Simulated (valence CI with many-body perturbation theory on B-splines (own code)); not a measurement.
## E1 transitions of Rf XCIX

Calculated by valence CI with perturbative core correlation (CI+MBPT): four valence electrons over a frozen Dirac-Fock core [He], radial functions for each j: 11 s, 11 p, 9 d, 7 f, 5 g, 2 h, 1 i, with the one-electron correlation potential Σ1, the two-electron term Σ2, the three-electron term Σ3, Breit, model QED; selected CI, second order for the rest (own B-spline code, finite nucleus).

The last digits are not significant, and no measured levels were compared; by estimate large intervals hold to a few tenths of a per cent, small ones and those within an open d or f shell to about a per cent.

Lines 51 to 100 of 289 in falling wavelength, among levels below 2474.9 Ry, chosen from the strongest by gf and those to the six lowest levels. Wavelengths and rates use the calculated energies. Electric multipoles are in the length gauge, E1 and E2 with the static RPA response of the core. Weak lines are less certain than strong ones. Lines between different terms over intervals too small for the method are left out, as are lines whose strength nearly cancels. The highest levels of a list are the least certain.

Levels are named by their leading jj configuration (3d3/2^4 stands for four electrons in 3d with j = 3/2), which in mixed levels can hold well under half, so a name can repeat and another be missing. Letters in brackets count levels of one name in rising energy.

```csv
λ vac (Å),Upper,Lower,A (s⁻¹),S (a.u.) with core polarisation,S without
5.183,(2s^2 2p1/2 3p3/2) J=2,(2s^2 2p1/2 3s) J=1,6.03e+13,2.07e-02,2.07e-02
5.178,(2s 2p1/2^2 3p3/2) J=2,(2s 2p1/2^2 3s) J=1,5.92e+13,2.03e-02,2.03e-02
5.178,(2s^2 2p1/2 3p3/2) J=1,(2s^2 2p1/2 3s) J=1,2.05e+13,4.22e-03,4.22e-03
5.172,(2s^2 2p1/2 3p3/2) J=1,(2s^2 2p1/2 3s) J=0,4.08e+13,8.36e-03,8.36e-03
5.145,(2s 2p1/2^2 3p3/2) J=1,(2s 2p1/2^2 3s) J=1,2.10e+13,4.23e-03,4.23e-03
4.977,(2s^2 2p1/2 3d5/2) J=2,(2s 2p1/2^2 3s) J=1,1.53e+12,4.64e-04,4.64e-04
2.116,(2s^2 2p1/2 4p1/2) J=1,(2s^2 2p1/2 3d3/2) J=1,2.46e+13,3.46e-04,3.46e-04
2.109,(2s 2p1/2^2 4p1/2) J=1,(2s 2p1/2^2 3d3/2) J=2,1.17e+14,1.63e-03,1.63e-03
2.108,(2s 2p1/2^2 4p1/2) J=0,(2s 2p1/2^2 3d3/2) J=1,1.43e+14,6.60e-04,6.60e-04
2.108,(2s 2p1/2^2 4p1/2) J=1,(2s 2p1/2^2 3d3/2) J=1,2.41e+13,3.33e-04,3.33e-04
2.107,(2s 2p1/2 2p3/2 3p1/2) J=0,(2s^2 2p1/2 3p3/2) J=1,3.85e+13,1.78e-04,1.78e-04
2.106,(2s 2p1/2 2p3/2 3p1/2) J=1 [b],(2s^2 2p1/2 3p3/2) J=2,2.02e+13,2.80e-04,2.80e-04
2.106,(2s^2 2p1/2 4p1/2) J=1,(2s^2 2p1/2 3d3/2) J=2,1.19e+14,1.64e-03,1.64e-03
2.106,(2s^2 2p1/2 4p1/2) J=0,(2s^2 2p1/2 3d3/2) J=1,1.39e+14,6.39e-04,6.39e-04
2.105,(2p1/2^2 2p3/2 3p1/2) J=1,(2s 2p1/2^2 3p3/2) J=1,1.77e+13,2.45e-04,2.45e-04
2.099,(2p1/2^2 2p3/2 3p1/2) J=1,(2s 2p1/2^2 3p3/2) J=2,9.14e+13,1.25e-03,1.25e-03
2.097,(2s 2p1/2^2 4s) J=1,(2s 2p1/2^2 3p3/2) J=1,4.60e+13,6.28e-04,6.28e-04
2.092,(2s^2 2p1/2 4s) J=0,(2s^2 2p1/2 3p3/2) J=1,3.47e+14,1.57e-03,1.57e-03
2.092,(2s 2p1/2^2 4s) J=0,(2s 2p1/2^2 3p3/2) J=1,3.84e+14,1.74e-03,1.73e-03
2.092,(2s^2 2p1/2 4s) J=1,(2s^2 2p1/2 3p3/2) J=1,5.90e+13,7.99e-04,7.99e-04
2.091,(2s 2p1/2^2 4s) J=1,(2s 2p1/2^2 3p3/2) J=2,2.20e+14,2.97e-03,2.97e-03
2.091,(2s^2 2p1/2 4s) J=1,(2s^2 2p1/2 3p3/2) J=2,2.98e+14,4.03e-03,4.03e-03
1.801,(2s^2 2p3/2^2) J=2,(2s 2p1/2^2 2p3/2) J=1,1.77e+12,2.56e-05,2.56e-05
1.773,(2s^2 2p3/2^2) J=0,(2s 2p1/2^2 2p3/2) J=1,3.80e+12,1.05e-05,1.05e-05
1.763,(2s^2 2p3/2^2) J=2,(2s 2p1/2^2 2p3/2) J=2,1.88e+12,2.55e-05,2.55e-05
1.557,(2s 2p1/2 2p3/2^2) J=2 [a],(2s^2 2p1/2 2p3/2) J=2,1.84e+12,1.72e-05,1.72e-05
1.555,(2s 2p1/2 2p3/2^2) J=2 [a],(2s^2 2p1/2 2p3/2) J=1,1.21e+14,1.12e-03,1.12e-03
1.549,(2s 2p1/2 2p3/2^2) J=3,(2s^2 2p1/2 2p3/2) J=2,1.18e+14,1.51e-03,1.51e-03
1.548,(2s 2p1/2 2p3/2 3s) J=1 [a],(2s^2 2p1/2 3s) J=0,3.57e+13,1.96e-04,1.96e-04
1.542,(2s 2p1/2 2p3/2 3s) J=2 [b],(2s^2 2p1/2 3s) J=1,3.42e+13,3.09e-04,3.10e-04
1.537,(2p1/2^2 2p3/2^2) J=2,(2s 2p1/2^2 2p3/2) J=1,3.58e+14,3.20e-03,3.20e-03
1.535,(2s^2 2p1/2 4s) J=1,(2s^2 2p1/2 3p1/2) J=0,6.06e+13,3.24e-04,3.24e-04
1.534,(2s 2p3/2^3) J=2,(2s^2 2p3/2^2) J=2,3.69e+14,3.28e-03,3.29e-03
1.533,(2p1/2 2p3/2^3) J=1,(2s 2p1/2 2p3/2^2) J=1 [b],1.34e+14,7.14e-04,7.14e-04
1.532,(2p1/2 2p3/2^3) J=1,(2s 2p1/2 2p3/2^2) J=1 [a],5.42e+14,2.89e-03,2.89e-03
1.532,(2p1/2 2p3/2^3) J=1,(2s 2p1/2 2p3/2^2) J=2 [b],1.02e+14,5.43e-04,5.44e-04
1.532,(2s 2p1/2 2p3/2 3p1/2) J=2 [b],(2s^2 2p1/2 3p1/2) J=1,2.79e+13,2.48e-04,2.48e-04
1.531,(2p1/2 2p3/2^3) J=2,(2s 2p1/2 2p3/2^2) J=1 [b],1.41e+14,1.25e-03,1.25e-03
1.530,(2p1/2^2 2p3/2 3s) J=1,(2s 2p1/2^2 3s) J=0,2.72e+14,1.44e-03,1.44e-03
1.530,(2p1/2 2p3/2^3) J=2,(2s 2p1/2 2p3/2^2) J=1 [a],1.09e+14,9.60e-04,9.61e-04
1.530,(2p1/2 2p3/2^3) J=2,(2s 2p1/2 2p3/2^2) J=2 [b],6.78e+14,5.98e-03,5.99e-03
1.527,(2s 2p3/2^3) J=1,(2s^2 2p3/2^2) J=0,2.42e+14,1.28e-03,1.28e-03
1.526,(2p3/2^4) J=0,(2s 2p3/2^3) J=1,1.50e+15,2.62e-03,2.62e-03
1.525,(2p1/2 2p3/2^3) J=1,(2s 2p1/2 2p3/2^2) J=0,1.22e+14,6.43e-04,6.43e-04
1.525,(2p1/2^2 2p3/2 3p1/2) J=1,(2s 2p1/2^2 3p1/2) J=0,2.63e+14,1.38e-03,1.38e-03
1.524,(2s 2p1/2 2p3/2 3p1/2) J=0,(2s^2 2p1/2 3p1/2) J=1,6.00e+14,1.05e-03,1.05e-03
1.524,(2s 2p1/2 2p3/2 3p1/2) J=1 [b],(2s^2 2p1/2 3p1/2) J=1,5.63e+14,2.95e-03,2.96e-03
1.524,(2p1/2^2 2p3/2 3p1/2) J=1,(2s 2p1/2^2 3p1/2) J=1,1.85e+14,9.68e-04,9.69e-04
1.524,(2s 2p1/2 2p3/2 3p1/2) J=2 [c],(2s^2 2p1/2 3p1/2) J=1,4.68e+14,4.09e-03,4.09e-03
1.523,(2s 2p1/2 2p3/2 3s) J=1 [b],(2s^2 2p1/2 3s) J=1,3.91e+14,2.05e-03,2.05e-03
```

Timing: the run behind this needed 2.7 min of wall time on one thread of Arm Neoverse V1. The host was shared with other jobs.
